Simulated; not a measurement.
Reactions of C3H6BF, SMILES `BC=C(C)F`.

Gas-phase electronic energies from the program, PBE0-D4/def2-TZVP geometries. CBS: MP2 limit from def2 TZ/QZ plus the TZ coupled-cluster correction, frozen cores. This one scheme is used for every species. Double bonds are as drawn, so ΔE can hold a change between cis and trans. DFT in def2-TZVPP. Elements past krypton have def2 core potentials. For Ge, Te outer-core shells are correlated without core-valence functions, which leaves a few kJ/mol of doubt a bond. Scalar relativity is left out up to krypton. Each species was taken in one conformer, which may not be the lowest.

```tsv
reaction	B2PLYP (kJ/mol)	CCSD(T)/CBS(def2) (kJ/mol)
`B/C=C(/C)F` + `C=C(O)F` → `B/C=C(/O)F` + `C=C(C)F`	-19	-18
`B/C=C(/C)F` + `NC[TeH]` → `BNC[TeH]` + `C=C(C)F`	-125	-126
`B/C=C(/C)F` + `C=C[SiH2][SiH3]` → `BC(=C)[SiH2][SiH3]` + `C=C(C)F`	16	11
`B/C=C(/C)F` + `S[CH2][GeH3]` → `BS[CH2][GeH3]` + `C=C(C)F`	-70	-74
`B/C=C(/C)F` + CH₃SH → `BSC` + `C=C(C)F`	-70	-73
`B/C=C(/C)F` + HCl → `B/C=C(\F)Cl` + CH₄	32	37
`B/C=C(/C)F` + H₂O → `C/C(F)=C\O` + BH₃	132	136
`B/C=C(/C)F` + H₂ → `B/C=C/C` + H–F	-70	-80
```

Largest T1 diagnostic: 0.014, for `BSC`.

Wall times of runs on species here (2 to 14 atoms): PBE0-D4/def2-TZVPP single point (21 runs), 0.05 to 11 s each; PBE0-D4/def2-TZVP vibrational analysis (17 runs), 0.15 s to 5.3 min each. They ran on 2 to 4 threads of various Arm Neoverse and Intel Xeon processors (where recorded). Some hosts were shared, so the times are rough. The program was a development build.
